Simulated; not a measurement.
`[OH][Al]([F])[CH2]Cl` + CH₃OH → `C[O][Al]([OH])[CH2]Cl` + H–F  (ligand exchange at the Al–F bond)

Computed with an electronic-structure code on PBE0-D4/def2-TZVP structures; ΔE is electronic, products minus reactants. CCSD(T)/CBS adds triple-zeta CCSD(T) − MP2 to the extrapolated MP2 energy (def2 sets, frozen cores). This one scheme is used for every species. DFT in def2-TZVPP. B3LYP here is the variant with VWN-RPA as its local correlation; programs differ in this. Each species was taken in one conformer, which may not be the lowest. Close contacts that the SMILES don't draw, and that count in the energies: Cl···Al 2.59 Å in `[OH][Al]([F])[CH2]Cl`.

```tsv
level	ΔE (kJ/mol)	difference from CCSD(T)/CBS
PBE-D4	53.0	1.1
r2SCAN-D4	57.6	5.7
PBE0-D4	51.9	0.0
B3LYP-D4	51.4	-0.5
ωB97X-V	54.6	2.7
ωB97M-V	54.7	2.8
PBE0	56.6	4.7
B3LYP	59.1	7.2
SCS-MP2/def2-TZVPP	52.5	0.6
CCSD/def2-TZVPP	52.7	0.8
CCSD(T)/def2-TZVPP	51.8	-0.1
HF/def2-QZVPP	60.5	8.6
MP2/def2-QZVPP	50.4	-1.5
SCS-MP2/def2-QZVPP	53.0	1.1
MP2/CBS(def2)	50.1	-1.8
CCSD/CBS(def2)	52.9	1.0
CCSD(T)/CBS	51.9	0
```

Largest T1 diagnostic among the species: 0.012.

The D4 term adds −7.8 kJ/mol with B3LYP and −4.7 kJ/mol with PBE0; it sums over pairs of atoms, weighted by their polarisabilities, and B3LYP, whose exchange is more repulsive, gets the larger term. In def2-TZVPP, CCSD(T) changes the Hartree–Fock value by −7.5 kJ/mol (the triples alone add −0.9 kJ/mol) and MP2 changes it by −9.4 kJ/mol.

CCSD(T)/CBS has its own doubt, a few kJ/mol and more with outer-core shells, so smaller differences from it don't rank the levels.

Wall-clock times of runs on species here (2 to 12 atoms): PBE0-D4/def2-TZVPP single point (4 runs), 0.15 to 4.2 s each on 2 threads, plus one NVIDIA H100 GPU for one of the runs; CCSD(T)/def2-QZVPP single point (2 runs), 0.75 to 87 s each on 2 threads. They ran on AMD EPYC 7R13 or Arm Neoverse V2 (where recorded). Some hosts and some GPUs were shared, and the program was a development build.
